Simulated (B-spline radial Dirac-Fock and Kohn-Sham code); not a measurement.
## Ionisation of each subshell: Es⁹⁵⁺

System: the Es⁹⁵⁺ ion in the configuration [He] 2s2; nuclear rms radius 5.8505 fm (A = 252).

Input file task.json (cfg lists n, l and occupation; rrms is the nuclear radius in fm):

```json
{"items": [{
  "Z": 99,
  "q": 95,
  "cfg": [[1, 0, 2], [2, 0, 2]],
  "A": 252,
  "rrms": 5.8505,
  "do": ["binding"]
}]}
```

Command: `python xray_run.py task.json out`

Level of theory: Dirac-Fock ΔSCF + Breit + QED; a radial B-spline solver. No correlation. Energies are counted from the vacuum level.

All terms are in eV, carry their sign (relaxation lowers the binding energy) and add up to the binding energy; ⟨r⟩ is the mean radius of the orbital in the initial state.

| subshell | −ε (Koopmans) | relaxation | Gaunt | retardation | self-energy | vacuum polarisation | binding energy | ⟨r⟩ (bohr) |
| --- | --- | --- | --- | --- | --- | --- | --- | --- |
| K (1s) | 153694.8 | -7.99 | -474.42 | 5.54 | -470.19 | 131.38 | 152879.1 | 0.012 |
| L1 (2s) | 39050.1 | -0.48 | -62.18 | 5.57 | -87.58 | 23.78 | 38929.2 | 0.049 |

For the deepest level, K (1s), the Breit terms make up -0.307 % of the binding energy, QED -0.222 % and orbital relaxation -0.005 %.

Going to the tabulated ground configuration of the next ion removes an electron from L1 (2s), computed at 38929.2 eV. NIST lists 38900 ± 400 eV as the ionisation energy of this species (theoretical), -29.23 eV from the computed value, within the stated uncertainty.
